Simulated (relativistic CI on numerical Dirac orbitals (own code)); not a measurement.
**No80+: sensitivity of the levels to the model**

Base calculation: Dirac-Coulomb-Breit CI, separate exchange-only KLI orbitals for each configuration, QED by a radiative potential, unscaled Slater integrals.

Configurations in the expansion (outside the closed core [Ne]): 3s2 3p6 3d4, 3s2 3p5 3d5, 3s2 3p4 3d6, 3s 3p6 3d5, 3p6 3d6, 3s 3p5 3d6, 3s2 3p6 3d3 4s, 3s2 3p6 3d3 4p, 3s2 3p6 3d3 4d, 3s2 3p5 3d4 4s, 3s2 3p6 3d3 4f, 3s2 3p6 3d2 4s2, 3s2 3p6 3d2 4s 4p, 3s 3p6 3d4 4s, 3s2 3p6 3d2 4s 4d, 3s2 3p6 3d3 5s. Levels of other configurations are missing.

The lowest level and the first level of each name with at least 55 % of one term (blank where a level has no safe partner in the second run):

```csv
Level,Base (eV),Shift (eV)
3s2 3p6 3d4 3P_0,0.00,0.00
3s2 3p6 3d4 5D_2,640.08,-1.96
3s2 3p6 3d4 5D_0,641.90,-1.41
3s2 3p6 3d4 3H_5,650.65,-2.60
3s2 3p6 3d4 1I_6,653.32,-2.93
3s2 3p6 3d4 3F_4,697.36,-1.12
3s2 3p6 3d4 1S_0,749.52,+1.10
3s2 3p6 3d4 3H_6,980.90,-3.19
3s2 3p6 3d4 3G_5,981.81,-2.66
3s2 3p6 3d4 3P_1,1024.55,-0.74
3s2 3p5 3d5 3P°_0,1171.49,-4.51
```

At this charge energies of transitions that change n are usually good to better than 1 %, and those within a shell (Δn = 0) to a few per cent.

Problem. One thing was changed in a second run, which moved the levels as shown. Which?
A. Breit term removed
B. QED terms removed
C. configuration mixing switched off
D. only the first 3 configurations

Solution. C. Configuration mixing switched off. Without mixing, levels that were pushed by configurations of the same parity and J return to their single-configuration places.

LS names give the leading component of a level, which can be under half, so a name can repeat, a term be missing and a line seem to break the LS rules.

Time and hardware: of two timed runs behind this, the shorter needed 2.1 s of wall time and the longer 2.3 s, on one thread (processor not recorded).
